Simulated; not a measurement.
**One elementary step**

Start structure (CH₅ClInN, closed shell), relaxed at PBE0-D4/def2-TZVP:

In1  (-0.091, 0.269, 0.430)
N2  (1.839, 0.458, 0.931)
C3  (-1.094, -0.559, -1.252)
H4  (-0.383, -0.939, -1.984)
Cl5  (-1.393, 1.398, 2.030)
H6  (2.049, 0.721, 1.882)
H7  (2.526, -0.194, 0.586)
H8  (-1.713, 0.215, -1.707)
H9  (-1.740, -1.370, -0.915)
(Å)

The step: CH₅ClInN ([CH3][In]([NH2])[Cl]) → CH₂ClIn ([CH2][In][Cl]) + NH₃ (still joined by a long In–N bond); bonds formed: N2–H4; bonds broken: C3–H4; bonds weakened to dative contacts: In1–N2. Computed with an electronic-structure code (basis: def2-TZVPP and def2-QZVPP); correlated methods freeze the cores. Filled d shells of the heavier atoms are correlated. Core potentials replace the inner electrons of the atoms past krypton. The def2 sets are not built for correlating such inner shells, so the correlated values are less sure here. Extrapolation: Hartree–Fock as exp(−7.88 √X), correlation as X^−2.97. Energies below are by CCSD(T) at an estimated basis limit (MP2 extrapolated from triple and quadruple zeta, plus CCSD(T) − MP2 in triple zeta).

Problem. What are the electronic barrier and the energy of the step, from the start structure to the end structure? (To be estimated.)

Solution. Computed: Barrier 60.35 kcal/mol; step energy 39.48 kcal/mol (uphill); reverse barrier, their difference, 20.87 kcal/mol. Barrier and step energy count from the start structure, the reverse barrier from the end structure.

The saddle point: One imaginary mode of 1448i cm⁻¹.
| pair | start (Å) | saddle (Å) | end (Å) |
| --- | --- | --- | --- |
| N2–H4 | 3.92 | 1.27 | 1.01 |
| In1–N2 | 2.00 | 2.27 | 2.40 |
| C3–H4 | 1.09 | 1.52 | 3.44 |

Zero-point energy (harmonic, PBE0-D4): ZPE is 38.71 kcal/mol at the start and 35.37 kcal/mol at the saddle, so the barrier goes from 60.35 to 57.01 kcal/mol.

The T1 diagnostic stays at or below 0.016. The restricted Hartree–Fock reference is unstable towards an unrestricted one at one or more of these structures. A large double-excitation amplitude points to some diradical character; no triplet was computed.

Labels in which every atom is bracketed show which atoms are joined, not bond orders.

For scale, one of the runs: CCSD(T)/def2-TZVPP, 224 basis functions, launched by `dft run in.yaml --threads 4 --pin off --events-out ev --progress --plain --max-ram 9574MiB`. Hardware: 4 CPU threads of an Arm Neoverse V2, shared host. Wall time 2.1 min; peak host memory 3.9 GiB.
